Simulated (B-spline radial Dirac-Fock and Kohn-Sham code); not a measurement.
**Core and valence levels of Cf³⁺**

System: Cf³⁺, [Rn] 5f8 6d1 (not the ground configuration); nuclear rms radius 5.8435 fm (A = 251).

Method: Dirac-Fock ΔSCF + Breit + QED. Computed with an atomic code on a B-spline grid. No correlation. Energies are counted from the vacuum level.

All terms are in eV, carry their sign (relaxation lowers the binding energy) and add up to the binding energy; ⟨r⟩ is the mean radius of the orbital in the initial state.

```
  subshell  −ε (Koopmans)  relaxation    Gaunt  retardation  self-energy  vacuum polarisation  binding energy  ⟨r⟩ (bohr)
    K (1s)       136010.9     -111.33  -664.72        64.74      -443.74               122.10        134977.9       0.012
   L1 (2s)        26262.2      -66.82   -83.72         6.68       -75.91                20.38         26062.9       0.051
L2 (2p1/2)        25358.0      -73.16  -140.30        12.61        -9.20                 3.03         25151.0       0.041
L3 (2p3/2)        20086.8      -65.69   -85.67        21.18        -7.08                -0.58         19949.0       0.052
   M1 (3s)         6879.6      -38.48   -17.07         1.41       -17.85                 4.82          6812.5       0.133
M2 (3p1/2)         6466.8      -40.27   -28.35         2.03        -2.65                 0.80          6398.3       0.125
M3 (3p3/2)         5220.8      -36.13   -16.78         4.38        -1.94                -0.18          5170.1       0.145
M4 (3d3/2)         4580.6      -40.12   -12.60         1.27         1.06                -0.21          4530.0       0.125
M5 (3d5/2)         4339.3      -38.81    -8.89         1.38         0.46                -0.19          4293.2       0.130
   N1 (4s)         1890.8      -18.69    -4.07         0.34        -4.87                 1.33          1864.9       0.289
N2 (4p1/2)         1699.7      -18.94    -6.85         0.46        -0.63                 0.21          1673.9       0.286
N3 (4p3/2)         1360.6      -16.77    -3.63         1.08        -0.45                -0.06          1340.8       0.323
N4 (4d3/2)         1058.8      -17.20    -2.17         0.18         0.32                -0.06          1039.9       0.317
N5 (4d5/2)          997.6      -16.58    -1.26         0.22         0.17                -0.06           980.1       0.328
N6 (4f5/2)          599.6      -17.73    -0.03        -0.11         0.30                -0.05           582.0       0.313
N7 (4f7/2)          583.1      -17.39     0.39        -0.10         0.24                -0.05           566.2       0.318
   O1 (5s)          474.9       -7.93    -0.93         0.07        -1.27                 0.35           465.1       0.593
O2 (5p1/2)          394.8       -7.62    -1.54         0.09        -0.13                 0.05           385.6       0.613
O3 (5p3/2)          309.1       -6.41    -0.72         0.25        -0.08                -0.02           302.1       0.689
O4 (5d3/2)          188.8       -5.61    -0.28         0.01         0.09                -0.02           183.0       0.758
O5 (5d5/2)          175.6       -5.26    -0.09         0.02         0.06                -0.02           170.3       0.785
 O6,7 (5f)          45.28       -3.06     0.15        -0.03         0.05                -0.01           42.39       1.092
   P1 (6s)          100.0       -1.65    -0.18         0.01        -0.27                 0.07           98.02       1.297
P2 (6p1/2)          73.17       -1.41    -0.26         0.01        -0.02                 0.01           71.49       1.415
P3 (6p3/2)          57.30       -0.93    -0.10         0.04        -0.01                -0.01           56.30       1.635
 P4,5 (6d)          29.05       -0.25     0.00         0.00         0.01                 0.00           28.80       2.335
```

For the deepest level, K (1s), the Breit terms make up -0.445 % of the binding energy, QED -0.238 % and orbital relaxation -0.082 %.

Spin-orbit splittings: 2p 5202.0 eV, 3p 1228.2 eV, 3d 236.8 eV, 4p 333.2 eV, 4d 59.80 eV, 4f 15.86 eV, 5p 83.50 eV, 5d 12.65 eV.
